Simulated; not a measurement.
Consider the ligand exchange at a Zn–C bond: `[CH3][Zn][CH]=N` + `C[Si](C)(C)O` → `[CH3][Zn][O][Si](C)(C)C` + `C=N`.

Computed with an electronic-structure code on PBE0-D4/def2-TZVP structures; ΔE is electronic, products minus reactants. CCSD(T)/CBS adds triple-zeta CCSD(T) − MP2 to the extrapolated MP2 energy (def2 sets, frozen cores). This one scheme is used for every species. DFT in def2-TZVPP. Scalar relativity is left out up to krypton. One conformer a species, not always the lowest.

`[CH3][Zn][CH]=N`:

```xyz
9

C    -1.607   -1.189    0.134
Zn   -0.204    0.134   -0.081
C     1.264    1.431   -0.276
N     2.495    1.246   -0.002
H    -2.311   -0.886    0.913
H    -1.192   -2.160    0.414
H    -2.166   -1.317   -0.796
H     1.050    2.439   -0.660
H     2.671    0.304    0.353
```

`C[Si](C)(C)O`:

Cartesian coordinates in Å:
```
C -0.454 -1.355 -1.047
Si -0.210 0.004 0.215
C 1.536 -0.075 0.879
C -0.566 1.673 -0.527
O -1.306 -0.154 1.452
H -0.274 -2.343 -0.612
H 0.236 -1.238 -1.888
H -1.473 -1.343 -1.443
H 1.746 -1.044 1.343
H 1.705 0.700 1.631
H 2.267 0.068 0.078
H 0.107 1.884 -1.362
H -0.440 2.464 0.217
H -1.593 1.722 -0.898
H -1.281 -0.963 1.963
```

`[CH3][Zn][O][Si](C)(C)C`:

```xyz
19

C     1.179    2.994   -2.639
Zn    0.930    1.721   -1.227
O     0.753    0.571    0.102
Si   -0.138   -0.650    0.708
C    -1.558   -1.068   -0.448
C     0.947   -2.160    0.919
C    -0.832   -0.145    2.371
H     0.365    3.720   -2.649
H     2.119    3.533   -2.506
H     1.205    2.492   -3.608
H    -1.190   -1.374   -1.432
H    -2.162   -1.890   -0.054
H    -2.221   -0.210   -0.588
H     0.389   -2.995    1.353
H     1.350   -2.491   -0.042
H     1.791   -1.941    1.577
H    -1.483    0.729    2.277
H    -0.026    0.113    3.064
H    -1.417   -0.952    2.821
```

`C=N`:

Cartesian coordinates in Å:
```
C -0.119 0.253 -0.272
N -0.118 -0.215 0.898
H 0.477 -0.138 -1.105
H -0.753 1.114 -0.494
H 0.514 -1.014 0.972
```

CCSD(T)/CBS gives -24.4 kcal/mol.

Q: Another level gave -22.3 kcal/mol. Which?
A. ωB97M-V/def2-TZVPP
B. ωB97X-V/def2-TZVPP
C. PBE-D4/def2-TZVPP
D. CCSD/def2-TZVPP

A: A. ωB97M-V -22.3, ωB97X-V -23.2, CCSD/def2-TZVPP -24.5, PBE-D4 -20.1 kcal/mol.

Largest T1 diagnostic among the species: 0.015.

From PBE to PBE0 (25 % exact exchange), in def2-TZVPP and without D4, ΔE moves by −1.5 kcal/mol. The D4 term adds −1.0 kcal/mol with B3LYP and −0.7 kcal/mol with PBE0; it sums over pairs of atoms, weighted by their polarisabilities, and B3LYP, whose exchange is more repulsive, gets the larger term.

B3LYP here is the variant with VWN-RPA as its local correlation; programs differ in this.

CCSD(T)/CBS has its own doubt, a few kJ/mol, so smaller differences from it don't rank the levels.

Wall times of runs on species here (5 to 19 atoms): PBE0-D4/def2-TZVPP single point (4 runs), 0.8 to 9 s each on 2 to 4 threads, plus one NVIDIA H100 GPU for one of the runs; CCSD(T)/def2-TZVPP single point (2 runs), 2.5 to 6.5 s each on 2 threads, plus one NVIDIA H100 GPU for one of the runs; wB97M-V/def2-TZVPP single point (4 runs), 3.5 to 30 s each on 2 to 4 threads, plus one NVIDIA H100 GPU for one of the runs; PBE0-D4/def2-TZVP vibrational analysis (2 runs), 11 s to 2 min each on 2 threads, plus one NVIDIA H100 GPU for one of the runs. The processor was Arm Neoverse V2 (where recorded). Some hosts and some GPUs were shared, so the times are rough. The program was a development build.
